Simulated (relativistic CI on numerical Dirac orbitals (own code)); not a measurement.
**Level scheme of Md VII**

Calculated at this level of theory: Dirac-Coulomb-Breit CI, KLI orbitals optimised for each configuration, model QED (radiative potential, 1s self-energy scaled to tabulated hydrogen-like ionisation energies), valence Slater integrals scaled by 0.7 (own radial code, finite nucleus).

Configuration list (outside the closed core [Rn]): 5f9.

The lowest level is 5f9 6H°_15/2, with 53 % of that term; Hund's rules for 5f9 give 6H° with J = 15/2, in agreement.

| No. | Configuration | Term | J | E (cm⁻¹) | % | Lifetime (s) |
| --- | --- | --- | --- | --- | --- | --- |
| 1 | 5f9 | 6H° | 15/2 | 0.0 | 53 |  |
| 2 | 5f9 | 4F° | 9/2 | 7191.0 | 41 |  |
| 3 | 5f9 | 4G° | 11/2 | 8477.0 | 38 | 1.23e+03 |
| 4 | 5f9 | 4D° | 3/2 | 13087.1 | 30 |  |
| 5 | 5f9 | 6H° | 13/2 | 13833.5 | 73 | 9.32e-03 |
| 6 | 5f9 | 6F° | 11/2 | 18327.7 | 42 | 3.02e-02 |
| 7 | 5f9 | 6F° | 7/2 | 19220.0 | 36 | 6.76e-02 |
| 8 | 5f9 | 6H° | 15/2 | 19234.4 | 29 | 7.66e-03 |
| 9 | 5f9 | 2D° | 5/2 | 19443.0 | 21 | 1.77e+00 |
| 10 | 5f9 | 6H° | 9/2 | 19874.5 | 32 | 1.28e-02 |
| 11 | 5f9 | 4G° | 7/2 | 20344.8 | 29 | 1.23e-02 |
| 12 | 5f9 | 4D° | 1/2 | 23809.6 | 47 | 1.51e-02 |
| 13 | 5f9 | 6F° | 5/2 | 24093.2 | 43 | 2.68e-02 |
| 14 | 5f9 | 4K° | 17/2 | 25067.2 | 47 | 3.59e-02 |
| 15 | 5f9 | 4M° | 21/2 | 26343.4 | 67 |  |
| 16 | 5f9 | 4L° | 19/2 | 26762.9 | 52 | 1.86e+01 |
| 17 | 5f9 | 4P° | 5/2 | 28789.5 | 28 | 1.81e-02 |
| 18 | 5f9 | 4H° | 13/2 | 29339.3 | 26 | 1.09e-02 |
| 19 | 5f9 | 2H° | 11/2 | 30748.7 | 25 | 8.20e-03 |
| 20 | 5f9 | 2H° | 9/2 | 30852.6 | 23 | 7.77e-03 |
| 21 | 5f9 | 4P° | 3/2 | 31628.5 | 32 | 1.17e-02 |
| 22 | 5f9 | 6P° | 7/2 | 32063.6 | 31 | 1.23e-02 |
| 23 | 5f9 | 6H° | 11/2 | 32554.4 | 38 | 3.66e-03 |
| 24 | 5f9 | 2K° | 15/2 | 33792.9 | 30 | 7.95e-02 |
| 25 | 5f9 | 2H° | 9/2 | 34600.7 | 29 | 2.34e-02 |
| 26 | 5f9 | 4F° | 9/2 | 35365.9 | 32 | 4.80e-03 |
| 27 | 5f9 | 4F° | 3/2 | 35768.9 | 49 | 1.42e-02 |
| 28 | 5f9 | 4G° | 7/2 | 36146.0 | 35 | 2.60e-02 |
| 29 | 5f9 | 4F° | 5/2 | 36736.2 | 31 | 3.65e-02 |
| 30 | 5f9 | 4H° | 11/2 | 38128.8 | 30 | 1.59e-02 |
| 31 | 5f9 | 4I° | 15/2 | 39061.1 | 31 | 3.79e-03 |
| 32 | 5f9 | 2I° | 13/2 | 39196.9 | 35 | 1.00e-02 |
| 33 | 5f9 | 4D° | 5/2 | 40039.4 | 24 | 4.04e-03 |
| 34 | 5f9 | 2F° | 7/2 | 40204.6 | 41 | 3.70e-03 |
| 35 | 5f9 | 6F° | 3/2 | 40535.2 | 35 | 5.66e-03 |
| 36 | 5f9 | 4M° | 17/2 | 40819.4 | 33 | 3.84e-02 |
| 37 | 5f9 | 4H° | 13/2 | 41606.3 | 34 | 5.92e-03 |
| 38 | 5f9 | 4K° | 17/2 | 42680.9 | 35 | 8.00e-03 |
| 39 | 5f9 | 4M° | 19/2 | 42994.8 | 68 | 8.99e-03 |
| 40 | 5f9 | 4I° | 11/2 | 43612.8 | 23 | 6.69e-03 |
| 41 | 5f9 | 6P° | 5/2 | 43760.4 | 31 | 4.49e-03 |
| 42 | 5f9 | 4P° | 1/2 | 43919.7 | 65 | 5.17e-03 |
| 43 | 5f9 | 6P° | 7/2 | 43963.9 | 36 | 8.38e-03 |
| 44 | 5f9 | 4G° | 9/2 | 44181.4 | 29 | 6.40e-03 |
| 45 | 5f9 | 4I° | 13/2 | 45378.0 | 28 | 2.39e-02 |

Energies count from the lowest computed level; ° marks odd parity; lifetimes are radiative, by E1, M1, E2, M2 decay to levels of this space only; some are left blank where a channel outside the calculation adds to the decay or the decay crosses a small, uncertain gap.

The mean weight of the leading LS term, summed over parents, in these 45 levels is 37 %, and that of the leading jj configuration (from the same eigenvectors) 73 %, so jj coupling describes them better and the LS labels are nominal.

One configuration and one scale for all Slater integrals: terms of lower spin can come out thousands of cm⁻¹ low, and their order can be wrong.

LS names give the leading component of a level, which can be under half, so a name can repeat, a term be missing and a line seem to break the LS rules.

Run time: the run behind this took 0.19 s of wall time on one thread (processor not recorded).
